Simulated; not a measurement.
Gas-phase electronic energies from the program, PBE0-D4/def2-TZVP geometries. CCSD(T)/CBS adds triple-zeta CCSD(T) − MP2 to the extrapolated MP2 energy (def2 sets, frozen cores). Elements past krypton have def2 core potentials. For In outer-core shells are correlated without core-valence functions, which leaves a few kJ/mol of doubt a bond. One conformer a species, not always the lowest.

Reaction (substitution at a C–S bond): `C=C([SiH3])SC` + `[NH2][InH][OH]` → `C[NH][InH][OH]` + `C=C([SiH3])S`

```tsv
species	CCSD(T)/CBS(def2) energy (Eh)
`C=C([SiH3])SC`	-805.79618
`[NH2][InH][OH]`	-322.11394
`C[NH][InH][OH]`	-361.35799
`C=C([SiH3])S`	-766.53644
```

Problem. Work out ΔE.

Solution. ΔE = (-361.35799) + (-766.53644) − (-805.79618) − (-322.11394) = 0.01569 Eh = +9.8 kcal/mol.

Largest T1 diagnostic among the species: 0.016.

The D4 term adds +0.9 kcal/mol with B3LYP and +0.5 kcal/mol with PBE0; it sums over pairs of atoms, weighted by their polarisabilities, and B3LYP, whose exchange is more repulsive, gets the larger term. In def2-TZVPP, CCSD(T) changes the Hartree–Fock value by +1.3 kcal/mol (the triples alone add +0.4 kcal/mol) and MP2 changes it by +2.5 kcal/mol.

B3LYP here is the variant with VWN-RPA as its local correlation; programs differ in this.

Wall times of runs on species here (7 to 13 atoms): PBE0-D4/def2-TZVPP single point (4 runs), 1.7 to 4.3 s each on 2 to 4 threads; CCSD(T)/def2-TZVPP single point (4 runs), 2.1 s to 4 min each on 2 to 4 threads, plus one NVIDIA H100 GPU for one of the runs. They ran on various AMD EPYC and Arm Neoverse processors. The hosts and some GPUs were shared, and the program was a development build.
